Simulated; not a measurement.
All-electron atom: Lr79+ in [Ar] 3d5 6d1 (not the ground configuration).

All-electron calculation, scalar-relativistic Kohn-Sham, PBE, spin-unpolarised, spherical densities, point nucleus. Program: a radial shooting solver on a logarithmic mesh with Libxc functionals.

Energy parts (eV):
total: -819708.02
kinetic: 1071197.01
electron-nucleus: -1969857.01
Hartree: 87827.68
exchange-correlation: -8875.71

Orbitals (lengths in bohr, moments of r in powers of bohr):
orbital  occ.  eigenvalue (eV)       <r^4>
1s          2        -161007.4   1.030e-07
2s          2        -36704.62  0.00001301
2p          6        -30334.82  0.00001357
3s          2        -13821.91   0.0004018
3p          6        -12043.46   0.0005043
3d          5        -10926.82   0.0003657
6d          1        -2549.686      0.2186

The highest occupied level is 6d at -2549.7 eV. The density falls to 0.001 e/bohr^3 at r = 1.16 bohr. Summed over all electrons, <r^2> = 0.6422 bohr^2, which gives a Langevin (diamagnetic) susceptibility term of -0.509 x 10^-6 cm^3/mol.

Timing: the run behind this took 0.09 s of wall time on one thread (processor not recorded).
